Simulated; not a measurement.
All-electron atom: Th+ in [Rn] 6d1 7s2.

All-electron calculation, scalar-relativistic Kohn-Sham, PBEsol, spin-polarised, spherical densities, finite nucleus; open shells are filled with parallel spins first (spin-orbit coupling, left out, can overturn this in heavy ions); Fermi nuclear charge, rms radius 5.7848 fm. Program: a radial shooting solver on a logarithmic mesh with Libxc functionals.

Energy parts (Ry):
part                        energy
total                  -52853.3876
kinetic                 61531.8837
electron-nucleus      -133188.3051
Hartree                 19696.0689
exchange-correlation     -893.0350

Orbitals (lengths in bohr, moments of r in powers of bohr; r(max) is where P^2 peaks):
\begin{tabular}{lrrrr}
orbital & occ. & eigenvalue (Ry) & <r> & r(max) \\ \hline
1s down & 1 & -8076.174 & 0.01411 & 0.008456 \\
1s up & 1 & -8076.174 & 0.01411 & 0.008456 \\
2s up & 1 & -1498.286 & 0.05925 & 0.04998 \\
2s down & 1 & -1498.285 & 0.05925 & 0.04998 \\
2p up & 3 & -1255.054 & 0.05487 & 0.04243 \\
2p down & 3 & -1255.053 & 0.05487 & 0.04243 \\
3s up & 1 & -375.9531 & 0.1528 & 0.1413 \\
3s down & 1 & -375.9526 & 0.1528 & 0.1413 \\
3p up & 3 & -307.9996 & 0.1565 & 0.1435 \\
3p down & 3 & -307.9990 & 0.1565 & 0.1435 \\
3d up & 5 & -246.7852 & 0.1422 & 0.1171 \\
3d down & 5 & -246.7844 & 0.1422 & 0.1171 \\
4s up & 1 & -94.90644 & 0.3319 & 0.3150 \\
4s down & 1 & -94.90542 & 0.3319 & 0.3150 \\
4p up & 3 & -72.67287 & 0.3566 & 0.3356 \\
4p down & 3 & -72.67189 & 0.3566 & 0.3356 \\
4d up & 5 & -49.54320 & 0.3707 & 0.3391 \\
4d down & 5 & -49.54203 & 0.3707 & 0.3391 \\
4f up & 7 & -24.77341 & 0.3702 & 0.2961 \\
4f down & 7 & -24.77215 & 0.3702 & 0.2961 \\
5s up & 1 & -21.34507 & 0.6975 & 0.6598 \\
5s down & 1 & -21.34153 & 0.6975 & 0.6598 \\
5p up & 3 & -14.55850 & 0.7848 & 0.7325 \\
5p down & 3 & -14.55522 & 0.7848 & 0.7325 \\
5d up & 5 & -7.23537 & 0.9288 & 0.8343 \\
5d down & 5 & -7.23225 & 0.9287 & 0.8343 \\
6s up & 1 & -3.92706 & 1.533 & 1.411 \\
6s down & 1 & -3.91152 & 1.528 & 1.409 \\
6p up & 3 & -2.26559 & 1.865 & 1.675 \\
6p down & 3 & -2.23721 & 1.857 & 1.669 \\
7s up & 1 & -0.75949 & 3.679 & 3.333 \\
7s down & 1 & -0.72706 & 3.728 & 3.361 \\
6d up & 1 & -0.72129 & 2.837 & 2.353 \\
6d down & 0 & -0.68110 & 2.859 & 2.345 \\
\end{tabular}

The highest occupied level is 6d up at -9.814 eV. Summed over all electrons, <r^2> = 88.83 bohr^2, which gives a Langevin (diamagnetic) susceptibility term of -70.4 x 10^-6 cm^3/mol.

Timing: the run behind this took 0.3 s of wall time on one thread (processor not recorded).
